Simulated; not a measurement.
Ru(C5H4Me)(CO)2(OH) (C8H8O3Ru), 20 atoms. Hardware: 4 threads of Arm Neoverse V2 on a shared host.

In the def2 sets Ru takes a core potential; there is no spin–orbit coupling. Correlated methods freeze 11 core orbitals; core or outer-core shells of Ru are correlated, in sets that lack core-valence functions.

Problem. How many basis functions does each of these runs have, and roughly what does it cost? r2SCAN-D4/def2-TZVP, charge 0 singlet, energy, from earlier orbitals; MP2/def2-SVP, charge 0 singlet, energy, from earlier orbitals; PBE0-D4/def2-SVP, charge 0 singlet, energy, from earlier orbitals; r2SCAN-D4/def2-TZVP, charge 0 triplet, energy, from earlier orbitals; r2SCAN-D4/def2-SVP, charge 0 singlet, relaxation, 8 steps; RPA@PBE/def2-SVP, charge 0 singlet, energy, from earlier orbitals; PBE0-D4/def2-TZVP, charge 0 singlet, energy, from earlier orbitals; PBE-D4/def2-TZVP, charge -1 doublet at the geometry of the charge 0 singlet, energy, from earlier orbitals; BLYP-D4/def2-TZVP, charge 0 triplet, energy, from earlier orbitals; r2SCAN-D4/def2-TZVP, charge 1 doublet at the geometry of the charge 0 singlet, energy, from earlier orbitals; PBE-D4/def2-TZVP, charge 1 doublet at the geometry of the charge 0 singlet, energy, from earlier orbitals; PBE-D4/def2-SVP, charge 0 singlet, energy, from earlier orbitals.

Solution. Other jobs shared the machine, so times can vary by a factor of up to 3. A dash marks memory too small to be measured apart from the calling script's.

```csv
run,functions,fitting or Cholesky vectors,wall time,peak host memory (GiB)
"PBE-D4/def2-SVP, charge 0 singlet, energy, from earlier orbitals",225,2456,4.5 s,–
"MP2/def2-SVP, charge 0 singlet, energy, from earlier orbitals",225,2294,7 s,–
"PBE0-D4/def2-SVP, charge 0 singlet, energy, from earlier orbitals",225,2496,7.5 s,1.1
"RPA@PBE/def2-SVP, charge 0 singlet, energy, from earlier orbitals",225,2294,14 s,0.91
"BLYP-D4/def2-TZVP, charge 0 triplet, energy, from earlier orbitals",429,2599,18 s,1.2
"r2SCAN-D4/def2-TZVP, charge 0 singlet, energy, from earlier orbitals",429,2599,19 s,1.1
"PBE0-D4/def2-TZVP, charge 0 singlet, energy, from earlier orbitals",429,2623,20 s,2.1
"PBE-D4/def2-TZVP, charge 1 doublet at the geometry of the charge 0 singlet, energy, from earlier orbitals",429,2599,23 s,1.2
"PBE-D4/def2-TZVP, charge -1 doublet at the geometry of the charge 0 singlet, energy, from earlier orbitals",429,2599,35 s,1.3
"r2SCAN-D4/def2-TZVP, charge 1 doublet at the geometry of the charge 0 singlet, energy, from earlier orbitals",429,2599,50 s,1.4
"r2SCAN-D4/def2-TZVP, charge 0 triplet, energy, from earlier orbitals",429,2599,51 s,1.3
"r2SCAN-D4/def2-SVP, charge 0 singlet, relaxation, 8 steps",225,2456,52 s,–
```
